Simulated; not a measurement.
Cm, configuration [Rn] 5f6.75 6d1.25 7s2 (fractional occupations, a model configuration).

Method: scalar-relativistic Kohn-Sham, LDA (Slater exchange, Perdew-Wang correlation), spin-unpolarised, spherical densities, point nucleus; computed with a radial shooting solver on a logarithmic mesh with Libxc functionals.

Energy parts (eV):
part                       energy
total                  -849276.35
kinetic                1019994.11
electron-nucleus      -2169473.58
Hartree                 313667.73
exchange-correlation    -13464.60

Orbitals (lengths in bohr, moments of r in powers of bohr; <r^-3> diverges for s and p1/2; r(90%) holds 90 % of the orbital's charge):
orbital  occ.  eigenvalue (eV)  r(90%)  <r^-3>   <1/r>
1s          2        -128892.5  0.0238       -   133.3
2s          2        -24504.68  0.0840       -   31.40
2p          6        -20021.43  0.0830   57070   25.51
3s          2        -6274.935   0.204       -   11.52
3p          6        -5044.388   0.215   14080   9.875
3d         10        -4051.437   0.203    1501   9.116
4s          2        -1641.529   0.427       -   5.039
4p          6        -1240.608   0.467    3788   4.374
4d         10        -863.3324   0.495   371.3   3.951
4f         14        -471.9837   0.505   84.55   3.613
5s          2        -375.7594   0.863       -   2.311
5p          6        -248.6918   0.983   949.0   1.978
5d         10        -122.2407    1.17   77.24   1.654
6s          2         -57.1100    1.90       -  0.9902
6p          6         -26.7212    2.42   151.3  0.7737
5f       6.75          -7.8613    1.95   8.681   1.099
7s          2          -4.8219    5.52       -  0.3335
6d       1.25          -2.3990    4.96   4.331  0.4250

The highest occupied level is 6d at -2.399 eV. The density falls to 0.001 e/bohr^3 at r = 5.20 bohr. Summed over all electrons, <r^2> = 97.41 bohr^2, which gives a Langevin (diamagnetic) susceptibility term of -77.2 x 10^-6 cm^3/mol.

Cost: the run behind this took 0.22 s of wall time on one thread (processor not recorded).
